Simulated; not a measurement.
Consider the formal exchange of groups at the Sn–O bond: `[OH][SnH]([OH])[OH]` + CH₄ → `[CH3][SnH]([OH])[OH]` + H₂O.

Program: an electronic-structure code. Geometries: PBE0-D4/def2-TZVP. ΔE: electronic, gas phase. CCSD(T)/CBS adds triple-zeta CCSD(T) − MP2 to the extrapolated MP2 energy (def2 sets, frozen cores). This one scheme is used for every species. DFT in def2-TZVPP. HSE06 is defined as in plane-wave codes. def2 core potentials past Kr. For Sn outer-core shells are correlated without core-valence functions, which leaves a few kJ/mol of doubt a bond. Each species was taken in one conformer, which may not be the lowest.

```
             level  ΔE (kJ/mol)  difference from CCSD(T)/CBS
       LDA (SPW92)         39.9                         -0.6
            PBE-D4         43.1                          2.6
         revPBE-D4         43.6                          3.1
           BLYP-D4         50.1                          9.6
         r2SCAN-D4         49.5                          9.0
            B97M-V         55.0                         14.5
           PBE0-D4         40.0                         -0.5
        r2SCANh-D4         47.4                          6.9
        r2SCAN0-D4         44.6                          4.1
          HSE06-D4         40.0                         -0.5
          BHLYP-D4         47.1                          6.6
           ωB97X-V         47.4                          6.9
           ωB97M-V         44.2                          3.7
            B2PLYP         48.7                          8.2
          PBE-QIDH         41.0                          0.5
               PBE         44.9                          4.4
            revPBE         45.7                          5.2
              BLYP         53.3                         12.8
            r2SCAN         50.0                          9.5
              PBE0         41.6                          1.1
           r2SCANh         48.0                          7.5
           r2SCAN0         45.3                          4.8
             HSE06         41.5                          1.0
             BHLYP         49.9                          9.4
         CAM-B3LYP         51.1                         10.6
           LC-ωPBE         45.7                          5.2
RPA@PBE/def2-TZVPP         40.3                         -0.2
       HF/def2-SVP         48.8                          8.3
     CCSD/def2-SVP         48.8                          8.3
  CCSD(T)/def2-SVP         48.9                          8.4
     HF/def2-TZVPP         54.1                         13.6
    MP2/def2-TZVPP         39.5                         -1.0
SCS-MP2/def2-TZVPP         44.1                          3.6
   CCSD/def2-TZVPP         40.6                          0.1
CCSD(T)/def2-TZVPP         40.5                          0.0
    MP2/def2-QZVPP         39.7                         -0.8
SCS-MP2/def2-QZVPP         44.2                          3.7
      HF/CBS(def2)         54.7                         14.2
     MP2/CBS(def2)         39.5                         -1.0
    CCSD/CBS(def2)         40.6                          0.1
       CCSD(T)/CBS         40.5                            0
```

Largest T1 diagnostic among the species: 0.014.

At CCSD(T), def2-SVP lies +8.3 kJ/mol from the extrapolated value and def2-TZVPP +0.0 kJ/mol. From PBE to PBE0 (25 % exact exchange), in def2-TZVPP and without D4, ΔE moves by −3.2 kJ/mol.

CCSD(T)/CBS has its own doubt, a few kJ/mol and more with outer-core shells, so smaller differences from it don't rank the levels.

Wall times of runs on species here (3 to 10 atoms): revPBE-D4/def2-TZVPP single point (4 runs), 0.2 to 1.6 s each on 2 to 4 threads; BHLYP-D4/def2-TZVPP single point (4 runs), 0.25 to 2.3 s each on 2 to 4 threads; r2SCAN0-D4/def2-TZVPP single point (4 runs), 0.4 to 3.6 s each on 2 to 4 threads; CCSD(T)/def2-QZVPP single point (2 runs), 1.4 to 4.8 s each on 2 threads; PBE0-D4/def2-TZVP relaxation (4 runs), 0.8 to 83 s each on 2 to 4 threads; CCSD(T)/def2-TZVPP single point (4 runs), 0.3 s to 2.4 min each on 2 to 4 threads. The processor was Arm Neoverse V2 (where recorded). Some hosts were shared, and the program was a development build.
